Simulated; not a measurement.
Results of a calculation; reference values are marked as such.
Kinetic energies: the exact non-interacting value of the Kohn-Sham orbitals and orbital-free approximations, as 100 (|E| - |E exact|)/|E exact|, negative where the magnitude is too small. Species: Yb [Xe] 4f14 6s2; Am [Rn] 5f7 7s2; Li+ [He]; Zn [Ar] 3d10 4s2. Level of theory: non-relativistic Kohn-Sham, exchange-only B88, spin-polarised, spherical densities, point nucleus (a radial shooting solver on a logarithmic mesh with Libxc functionals). Every spin shell is full or empty, so the densities are truly spherical. Functionals are evaluated on that one density, not self-consistently.

functional,Yb,Am,Li+,Zn
exact (hartree),13392.3,27696.1,7.23173,1778.12
Thomas-Fermi,-4.89,-4.35,-10.02,-6.36
TF + vW,+32.19,+29.05,+89.98,+42.98
TF + vW/9,-0.77,-0.64,+1.09,-0.88
TF + vW/5,+2.52,+2.33,+9.98,+3.51
LC94,-0.05,+0.04,+0.71,-0.11
APBEK,-0.02,+0.06,+0.62,-0.02
revAPBEK,+0.13,+0.19,+1.50,+0.22
Thakkar,-0.81,-0.81,+0.98,-0.56
Pearson,-0.94,-0.77,-3.78,-1.29
LKT,+16.69,+14.93,+60.37,+23.32
PG1,+13.02,+11.62,+52.81,+18.46
DePristo-Kress,-0.26,-0.19,+1.01,-0.20
Ernzerhof,-0.55,-0.45,+4.58,-0.49

Timing: 4 timed runs behind this needed 0.14 to 0.49 s of wall time each, on one thread (processor not recorded).
